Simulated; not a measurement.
## Molecular dynamics of LiH17O9

Input:

```yaml
accuracy: low
crystal:
  lattice:
    - [6.346295, 0.0, 0.0]
    - [0.0, 6.346295, 0.0]
    - [0.0, 0.0, 6.346295]
  atoms:
    - { symbol: O, position: [0.51492551, 0.78481929, 0.54970609] }
    - { symbol: H, position: [0.51918383, 0.9268599, 0.61991781] }
    - { symbol: H, position: [0.49823347, 0.68904822, 0.66772169] }
    - { symbol: O, position: [0.69508701, 0.36155913, 0.48790933] }
    - { symbol: H, position: [0.59754546, 0.29270267, 0.59901205] }
    - { symbol: H, position: [0.71395709, 0.24917542, 0.38499192] }
    - { symbol: O, position: [0.3836153, 0.89028368, 1.06266871] }
    - { symbol: H, position: [0.39940919, 0.99951273, 0.94863683] }
    - { symbol: H, position: [0.26831525, 0.80077191, 1.01280588] }
    - { symbol: O, position: [0.39860835, 0.41078088, 0.11262551] }
    - { symbol: H, position: [0.29053004, 0.32181021, 0.17514703] }
    - { symbol: H, position: [0.43253783, 0.33389541, -0.02191058] }
    - { symbol: O, position: [0.02273027, 0.45010605, 0.77516048] }
    - { symbol: H, position: [0.16733359, 0.39392235, 0.75241117] }
    - { symbol: H, position: [-0.06615588, 0.40301166, 0.65311222] }
    - { symbol: O, position: [0.96344053, 0.23491459, 0.15983038] }
    - { symbol: H, position: [0.93513476, 0.37595952, 0.21389444] }
    - { symbol: H, position: [0.9693847, 0.25895061, 0.00666656] }
    - { symbol: O, position: [0.7950936, 0.67948085, 1.06884872] }
    - { symbol: H, position: [0.7132608, 0.79341725, 1.00559894] }
    - { symbol: H, position: [0.87584091, 0.61638292, 0.95152755] }
    - { symbol: O, position: [0.11939431, 1.01580326, 0.50549914] }
    - { symbol: H, position: [0.07026602, 1.06613886, 0.36707703] }
    - { symbol: H, position: [0.22399498, 0.90601453, 0.4699619] }
    - { symbol: Li, position: [0.57579017, 0.60301254, 0.28500459] }
    - { symbol: O, position: [0.4487275, 0.17496298, 0.75641391] }
    - { symbol: H, position: [0.32073563, 0.14866349, 0.67231958] }
basis:
  ecutwfc: 420.0
kpoints:
  mp_grid: { grid: [1, 1, 1] }
hamiltonian:
  xc: pbe
  dispersion: d3bj
scf:
  occupations: { method: fermi_dirac, width: 0.05 }
  lower_state_search: "off"
md:
  timestep: 0.75
  n_steps: 300
  ensemble: nvt_langevin
  temperature: 400.0
  initial_velocities: maxwell_boltzmann
  seed: 646639
  friction: 0.02
```

Run as:

```bash
$ dft run input.yaml --threads 1 --pin off --max-ram 3072MiB --backend cpu --events-out ev --progress --plain --runs-dir out
```

It starts from a partly relaxed structure (largest force component 0.72 eV/Å).

Output, in part (step lines):

```
md step     0: t =     0.00 fs  T =   385.2 K  F+E_penalty+E_count = -5587.66766035 eV  E_kin = 1.344304 eV  (8 SCF iters)
[... lines left out ...]
```

The steps, from the saved trajectory:

```json
{"time (fs)": "0.0", "T (K)": "385", "potential energy less start (eV)": "0.000"}
{"time (fs)": "7.5", "T (K)": "232", "potential energy less start (eV)": "0.513"}
{"time (fs)": "15.0", "T (K)": "234", "potential energy less start (eV)": "0.526"}
{"time (fs)": "22.5", "T (K)": "208", "potential energy less start (eV)": "0.687"}
{"time (fs)": "30.0", "T (K)": "237", "potential energy less start (eV)": "0.718"}
{"time (fs)": "37.5", "T (K)": "261", "potential energy less start (eV)": "0.739"}
{"time (fs)": "45.0", "T (K)": "251", "potential energy less start (eV)": "0.743"}
{"time (fs)": "52.5", "T (K)": "327", "potential energy less start (eV)": "0.708"}
{"time (fs)": "60.0", "T (K)": "328", "potential energy less start (eV)": "0.483"}
{"time (fs)": "67.5", "T (K)": "273", "potential energy less start (eV)": "0.685"}
{"time (fs)": "75.0", "T (K)": "280", "potential energy less start (eV)": "0.669"}
{"time (fs)": "82.5", "T (K)": "354", "potential energy less start (eV)": "0.605"}
{"time (fs)": "90.0", "T (K)": "313", "potential energy less start (eV)": "0.703"}
{"time (fs)": "97.5", "T (K)": "342", "potential energy less start (eV)": "0.761"}
{"time (fs)": "105.0", "T (K)": "316", "potential energy less start (eV)": "0.843"}
{"time (fs)": "112.5", "T (K)": "303", "potential energy less start (eV)": "0.861"}
{"time (fs)": "120.0", "T (K)": "333", "potential energy less start (eV)": "0.796"}
{"time (fs)": "127.5", "T (K)": "356", "potential energy less start (eV)": "0.903"}
{"time (fs)": "135.0", "T (K)": "347", "potential energy less start (eV)": "1.176"}
{"time (fs)": "142.5", "T (K)": "402", "potential energy less start (eV)": "1.180"}
{"time (fs)": "150.0", "T (K)": "418", "potential energy less start (eV)": "1.100"}
{"time (fs)": "157.5", "T (K)": "477", "potential energy less start (eV)": "1.137"}
{"time (fs)": "165.0", "T (K)": "447", "potential energy less start (eV)": "1.495"}
{"time (fs)": "172.5", "T (K)": "483", "potential energy less start (eV)": "1.015"}
{"time (fs)": "180.0", "T (K)": "417", "potential energy less start (eV)": "1.274"}
{"time (fs)": "187.5", "T (K)": "449", "potential energy less start (eV)": "1.387"}
{"time (fs)": "195.0", "T (K)": "517", "potential energy less start (eV)": "1.153"}
{"time (fs)": "202.5", "T (K)": "571", "potential energy less start (eV)": "1.216"}
{"time (fs)": "210.0", "T (K)": "608", "potential energy less start (eV)": "0.933"}
{"time (fs)": "217.5", "T (K)": "432", "potential energy less start (eV)": "1.205"}
{"time (fs)": "225.0", "T (K)": "367", "potential energy less start (eV)": "1.206"}
```

All steps were run. A run of 0.23 ps of so small a system gives no equilibrium averages. Limits of this set-up: coarse k mesh, low accuracy level.

Mean squared displacements from the first frame to the last, about the centre of mass: O 0.47 Å², H 1.06 Å², Li 0.17 Å².

Last frame:

```xyz
27
Lattice="6.3463 0.0000 0.0000 0.0000 6.3463 0.0000 0.0000 0.0000 6.3463" Properties=species:S:1:pos:R:3
O 3.481 5.186 3.402
H 2.555 5.330 3.604
H 3.842 5.262 4.241
O 4.316 1.928 3.078
H 3.672 1.824 4.110
H 4.712 1.008 2.812
O 3.319 5.888 6.316
H 2.950 6.712 5.778
H 2.758 5.355 6.816
O 2.121 3.168 0.944
H 1.210 2.985 1.134
H 2.312 2.652 0.174
O -0.288 2.474 4.979
H 0.713 2.456 4.964
H -0.677 2.387 4.102
O 6.502 0.475 0.963
H 5.713 0.887 0.559
H 6.468 -0.461 0.642
O 5.286 4.269 7.068
H 4.633 4.974 6.610
H 5.497 3.622 6.355
O 0.632 5.689 3.294
H 0.514 5.846 2.341
H -0.029 5.141 3.571
Li 3.981 3.365 1.889
O 2.852 1.637 4.968
H 2.093 1.243 4.517
```

Run time: 8.3 min on 1 thread of Arm Neoverse V1, with other jobs on the host, peak memory 0.33 GiB.
